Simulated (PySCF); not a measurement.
Computed data sheet: `C=C[C@@H](F)/C(=C/[SiH3])CO[SiH3]`

Species: C6H13FOSi2.
Cartesian coordinates in Å at the GFN2-xTB level; atoms count from 1:
```
atom  x, y, z in Å
C1    -2.1786   -2.0079   -0.1342
C2    -2.1870   -0.7040    0.0621
C3    -1.7613    0.3018   -0.9671
F4    -2.6811    1.3330   -1.0176
C5    -0.3886    0.8289   -0.6070
C6    -0.1718    2.0641   -0.1716
Si7    1.4988    2.7370    0.3739
C8     0.6988   -0.2098   -0.6636
O9     0.8546   -0.7604    0.6117
Si10   1.8263   -1.9553    1.1064
H11   -1.8939   -2.4408   -1.0797
H12   -2.4530   -2.6982    0.6439
H13   -2.4752   -0.2723    1.0095
H14   -1.7480   -0.1397   -1.9739
H15   -1.0259    2.7269   -0.1134
H16    2.1374    1.8611    1.3559
H17    1.2623    4.0564    0.9630
H18    2.3690    2.8730   -0.8020
H19    1.6411    0.2525   -0.9818
H20    0.4459   -1.0015   -1.3800
H21    3.2368   -1.6381    0.8601
H22    1.4652   -1.9731    2.5127
H23    1.5234   -3.2066    0.4027
```

Some functional groups and rings: C=C double bond, C–F bond, Si–H bond and C–Si bond.

GFN2-xTB geometry:

```
Point group of the GFN2-xTB geometry                  : C1
Rotational constants A, B, C of the GFN2-xTB geometry : 0.882, 0.817, 0.453 GHz
```

PBE0/pcSseg-1 ground state and GIAO shieldings, non-relativistic (PySCF):

```
Dipole moment                                               : 2.20 D
HOMO energy                                                 : -7.61 eV
LUMO energy                                                 : -0.92 eV
HOMO–LUMO gap                                               : 6.69 eV
Lowest Hirshfeld atomic charge                              : -0.22 e on O9
Highest Hirshfeld atomic charge                             : +0.38 e on Si10
13C chemical shifts (computed TMS as zero) by class         : 165.4 (C5), 147.5 (C2), 124.4 (C6), 123.0 (C1), 102.2 (C3), 65.7 (C8) ppm
1H chemical shifts (computed TMS as zero) by class          : 6.59 (H15), 6.07 (H13), 5.59 (H11), 5.47 (H12), 5.36 (H14), 4.79 (H21/H22/H23), 4.27 (H16/H17/H18), 4.27 (H19), 3.84 (H20) ppm
Isotropic shieldings of nuclei other than C and H, by class : 313 (O9), 380 (F4), 388 (Si10), 437 (Si7) ppm
Mayer bond orders between heavy atoms                       : C1–C2 1.95, C2–C3 1.01, C3–F4 0.87, C3–C5 1.01, C5–C6 1.91, C6–Si7 0.90, C5–C8 1.03, C8–O9 0.91, O9–Si10 0.95
```

Monoisotopic mass (most abundant isotopes): 176.0489 u.

With B = h/(8π²I), that is 505.379 GHz u Å² over I, the principal moments of inertia are 572.9, 618.3 and 1115.0 u Å² (most abundant isotopes). The rotational constants make it an asymmetric top with κ = (2B − A − C)/(A − C) = 0.70, nearer the oblate limit (+1). In atomic units the dipole is 0.86 e·bohr (1 au = 2.5417 D). A dipole of 2.20 D is allowed in C1, and pure rotational transitions are dipole-allowed.

One conformer (not necessarily the lowest) at the GFN2-xTB geometry, without solvent or vibrations. NMR classes are plain means over equivalent atoms (diastereotopic ones count apart unless rotation or inversion swaps them), as if these changed places fast; in this geometry the members of some classes differ.

For the NMR shielding job (PBE0/pcSseg-1), time: 2.1 min wall; peak memory 1.2 GiB. Hardware: Arm Neoverse N1, one thread (shared host).
